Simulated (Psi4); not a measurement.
Two rigid molecules brought together: F2 ··· ClF (SMILES FF and FCl). Monomers: optimised at B3LYP-D3(BJ) (def2-TZVP), held rigid. Orientation: a random orientation, not optimised. The monomers approach along the line of their centres of mass (distance R); nothing else relaxes.

Geometry at R = 3.22 Å (first 2 atoms: monomer A):
```
4

F      0.6982     0.0000     0.0000
F     -0.6982     0.0000     0.0000
F      0.3508    -2.2593    -2.3288
Cl    -0.5418    -1.1205    -3.1027
```

- PBE-D3(BJ)/def2-TZVP, counterpoise-corrected (Psi4)
- SCS-MP2/aug-cc-pVTZ = Psi4 1.11 with DF-SCS-MP2/aug-cc-pVTZ, frozen core, counterpoise-corrected
- CCSD/aug-cc-pVDZ = DF-CCSD/aug-cc-pVDZ, frozen core, counterpoise-corrected (Psi4)
- HF/aug-cc-pVTZ, counterpoise-corrected (Psi4)
- wB97M-V/def2-TZVP, counterpoise-corrected (Psi4)

Interaction energies in kcal/mol (negative: bound); R is the distance of the centres of mass, d the F1···F3 distance.

| R / Å | d / Å | PBE-D3(BJ)/def2-TZVP | SCS-MP2/aug-cc-pVTZ | CCSD/aug-cc-pVDZ | HF/aug-cc-pVTZ | wB97M-V/def2-TZVP |
|---|---|---|---|---|---|---|
| 2.60 | 2.67 | 3.99 | 4.22 | 4.62 | 6.04 | 3.23 |
| 2.85 | 2.91 | 0.97 | 1.21 | 1.43 | 2.42 | 0.56 |
| 2.98 | 3.03 | 0.27 | 0.52 | 0.68 | 1.50 | 0.00 |
| 3.22 | 3.26 | -0.28 | -0.05 | 0.05 | 0.62 | -0.39 |
| 3.42 | 3.46 | -0.39 | -0.19 | -0.13 | 0.30 | -0.42 |
| 3.59 | 3.62 | -0.38 | -0.21 | -0.17 | 0.16 | -0.39 |
| 3.92 | 3.94 | -0.28 | -0.17 | -0.15 | 0.05 | -0.27 |
| 4.19 | 4.20 | -0.20 | -0.13 | -0.12 | 0.02 | -0.19 |
| 4.73 | 4.73 | -0.09 | -0.07 | -0.06 | 0.01 | -0.09 |
| 5.40 | 5.39 | -0.03 | -0.03 | -0.03 | 0.00 | -0.04 |
| 6.45 | 6.43 | -0.01 | -0.01 | -0.01 | 0.00 | -0.01 |
| 7.73 | 7.70 | 0.00 | 0.00 | 0.00 | 0.00 | 0.00 |

Lowest grid point: PBE-D3(BJ)/def2-TZVP -0.39 kcal/mol at R = 3.42 Å; SCS-MP2/aug-cc-pVTZ -0.21 kcal/mol at R = 3.59 Å; CCSD/aug-cc-pVDZ -0.17 kcal/mol at R = 3.59 Å; HF/aug-cc-pVTZ 0.00 kcal/mol at R = 7.73 Å; wB97M-V/def2-TZVP -0.42 kcal/mol at R = 3.42 Å.
